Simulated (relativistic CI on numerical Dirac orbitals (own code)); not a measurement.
## Calculated levels, No⁷⁸⁺

These numbers are calculated, not measured: Dirac-Coulomb-Breit CI, orbitals from a KLI potential per configuration, a model potential for QED, unscaled Slater integrals (own radial code, finite nucleus).

Configuration list (outside the closed core [Ne]): 3s2.3p6.3d6, 3s2.3p5.3d7, 3s2.3p4.3d8, 3s.3p6.3d7, 3p6.3d8, 3s.3p5.3d8, 3s2.3p6.3d5.4s, 3s2.3p6.3d5.4p, 3s2.3p4.3d7.4s, 3s2.3p6.3d5.4d, 3s2.3p5.3d6.4s, 3s2.3p6.3d5.4f, 3s2.3p6.3d4.4s2, 3s2.3p6.3d5.5s, 3s.3p6.3d6.4s, 3s2.3p5.3d5.4s2. Levels of other configurations are missing.

The lowest level is 3s2.3p6.3d6 3F_4, with 43 % of that term; Hund's rules for 3s2.3p6.3d6 give 5D with J = 4, of which the calculation keeps J, while another term leads.

```tsv
No.	Configuration	Term	J	E (eV)	%	Next component (%)	Landé g	Lifetime (s)
1	3s2.3p6.3d6	3F	4	0.000	43	22 5D	1.191	
2	3s2.3p6.3d6	3P	2	13.644	35	23 3D	1.202	1.05e+01
3	3s2.3p6.3d6	3P	0	45.898	59	32 1S		3.65e-02
4	3s2.3p6.3d6	5D	4	309.041	47	23 3H	1.172	3.14e-09
5	3s2.3p6.3d6	5D	3	309.760	51	31 3F	1.280	2.67e-09
6	3s2.3p6.3d6	5D	1	318.074	39	32 3P	1.182	2.30e-09
7	3s2.3p6.3d6	3H	6	318.260	62	38 1I	1.079	4.63e-05
8	3s2.3p6.3d6	3G	5	319.567	63	37 3H	1.114	1.49e-08
9	3s2.3p6.3d6	3F	2	332.699	46	28 3P	1.000	5.15e-09
10	3s2.3p6.3d6	3D	3	334.735	35	23 1F	1.060	9.81e-09
11	3s2.3p6.3d6	3P	0	347.533	51	43 1S		1.30e-06
12	3s2.3p6.3d6	1G	4	356.677	51	25 3F	1.039	4.14e-07
13	3s2.3p6.3d6	3F	3	359.968	59	35 1F	1.043	1.42e-08
14	3s2.3p6.3d6	3P	1	360.340	76	19 3D	1.283	6.38e-09
15	3s2.3p6.3d6	1D	2	360.991	32	25 3P	1.102	4.79e-08
16	3s2.3p6.3d6	5D	2	626.344	66	19 3P	1.393	1.39e-09
17	3s2.3p6.3d6	5D	0	630.140	68	30 1S		1.23e-09
18	3s2.3p6.3d6	3H	4	632.457	42	32 3F	1.095	1.85e-09
19	3s2.3p6.3d6	5D	3	637.686	39	18 3G	1.190	1.90e-09
20	3s2.3p6.3d6	3H	5	638.135	63	37 3G	1.070	3.01e-09
21	3s2.3p6.3d6	1I	6	641.046	62	38 3H	1.038	5.55e-09
22	3s2.3p6.3d6	3F	3	650.912	42	35 3G	0.979	2.70e-09
23	3s2.3p6.3d6	3D	1	652.968	51	37 3P	0.963	2.22e-09
24	3s2.3p6.3d6	1G	4	653.972	47	41 3G	1.020	4.06e-09
25	3s2.3p6.3d6	3F	2	657.942	35	30 3P	1.036	3.49e-09
26	3s2.3p6.3d6	3F	2	677.230	62	23 3P	0.895	2.23e-09
27	3s2.3p6.3d6	3F	4	684.586	63	33 1G	1.143	3.74e-09
28	3s2.3p6.3d6	1D	2	710.247	69	14 3P	1.032	4.59e-09
29	3s2.3p6.3d6	1S	0	739.720	75	24 3P		3.78e-09
30	3s2.3p5.3d7	5G°	6	808.817	55	39 3H°	1.224	1.41e-11
31	3s2.3p5.3d7	3G°	5	824.597	46	34 5F°	1.203	8.24e-13
32	3s2.3p5.3d7	3P°	0	827.279	60	34 1S°		1.37e-11
33	3s2.3p5.3d7	3D°	3	828.806	50	18 3F°	1.214	1.71e-12
34	3s2.3p5.3d7	3P°	2	850.859	34	27 1D°	1.237	1.84e-12
35	3s2.3p5.3d7	3F°	4	851.636	56	21 5D°	1.236	8.52e-12
36	3s2.3p5.3d7	3P°	2	869.774	34	22 1D°	1.200	2.81e-13
37	3s2.3p5.3d7	3F°	4	877.985	43	20 5D°	1.185	1.54e-13
38	3s2.3p5.3d7	3D°	3	880.846	50	16 1F°	1.197	4.57e-13
39	3s2.3p5.3d7	3D°	3	897.943	40	19 1F°	1.223	1.15e-13
40	3s2.3p5.3d7	1P°	1	900.196	30	25 3D°	1.200	2.58e-13
41	3s2.3p5.3d7	3P°	1	920.289	33	28 1P°	1.138	1.13e-13
42	3s2.3p6.3d6	3P	1	952.525	55	45 5D	1.478	9.65e-10
43	3s2.3p6.3d6	1G	4	968.077	32	25 3F	1.020	1.48e-09
44	3s2.3p6.3d6	1D	2	978.399	25	25 3P	1.145	1.50e-09
45	3s2.3p6.3d6	3F	3	982.175	35	22 1F	1.052	1.53e-09
```

Energies count from the lowest computed level; ° marks odd parity; lifetimes are radiative, by E1, M1, E2, M2 decay to levels of this space only.

The mean weight of the leading LS term, summed over parents, in these 45 levels is 49 %, and that of the leading jj configuration (from the same eigenvectors) 100 %, so jj coupling describes them better and the LS labels are nominal.

At this charge energies of transitions that change n are usually good to better than 1 %, and those within a shell (Δn = 0) to a few per cent.

LS names give the leading component of a level, which can be under half, so a name can repeat, a term be missing and a line seem to break the LS rules.

Time and hardware: the calculation behind this took 2.1 s of wall time on one thread (processor not recorded).
